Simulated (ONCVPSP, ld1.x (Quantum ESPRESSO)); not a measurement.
**Hardness and transferability of assorted potentials**

Generated with ld1.x 7.5 (TM, RRKJ, ultrasoft, PAW), atompaw 4.2 or ONCVPSP 4.0.1. The cutoff is in Ry: for ld1.x and atompaw files where the sum of valence levels is converged to 10 mRy in a Bessel basis, for ONCV files where the hardest occupied wave has 1 mHa per electron of residual kinetic energy. The error is the largest all-electron minus pseudo excitation energy over each file’s own test configurations (ionisations up to +4, promotions, holes and added fractions of an electron), all of which were solved. The labels leave out finer settings (local radius, basis sizes, second energies), which also bear on the numbers. Spin-polarised tests are not counted. The rows are a selection from randomly drawn settings: files with unsolved tests, undetermined cutoffs or missed reference levels are left out.

A true bound ghost makes a file unfit for plane-wave use even where its test errors are small: the radial tests pick states by their node count and pass the ghost by.

```csv
element,potential,cutoff (Ry),largest error (meV),bound ghosts
Li,"PAW, LDA (PZ), scalar-relativistic, rc 3.10/4.65 (sp), local smoothed, core correction yes, reference 2s0.5 2p0.5",6,-0.3,none
Zr,"ONCV, PBE, scalar-relativistic, rc 2.30/2.10/2.05 (spd), local d, core correction yes, reference 4s2 4p6 4d1, qcut 6.7/6.3/4.3, projectors 2/2/0",82,-66,none
Nd,"TM, revPBE, scalar-relativistic, rc 2.40/1.50/3.50/1.80 (spdf), local smoothed, core correction yes, reference 4f4 5s2 5p6 5d0 6s0 6p0",120,+652,none
W,"ONCV, PBEsol, scalar-relativistic, rc 2.45/2.80/2.70/0.65 (spdf), local smoothed, core correction yes, reference 4f14 5d4 6s2, qcut 2.5/2.8/4.7/22.9, projectors 2/3/1/2",512,-343,"s, p"
Os,"ONCV, Wu-Cohen, fully relativistic, rc 1.70/1.50/2.10/1.70 (spdf), local smoothed, core correction yes, reference 5s2 5p6 5d6 6s1, qcut 7.9/7.7/7.5/6.6, projectors 2/3/2/2",49,-6.2,"f7/2, f5/2"
Pu,"ONCV, PBE, fully relativistic, rc 2.45/3.00/2.70/1.25 (spdf), local smoothed, core correction yes, reference 5f5.5 6s2 6p6 6d0.5 7s2, qcut 5.7/5.3/4/9.8, projectors 2/2/2/2",249,+12,"s, p3/2"
```

Problem. Fill in the row for B: ONCV, LDA (Perdew-Wang 92), scalar-relativistic, rc 1.40/2.50 (sp), local smoothed, core correction yes, reference 2s1 2p2, qcut 4.8/9.5, projectors 2/2.

Solution. cutoff 22 Ry, largest error +145 meV, bound ghosts: none.

Timing: 7 timed runs behind this took 1.7 to 14 s of wall time each (median 4.2 s), on one thread (processor not recorded).
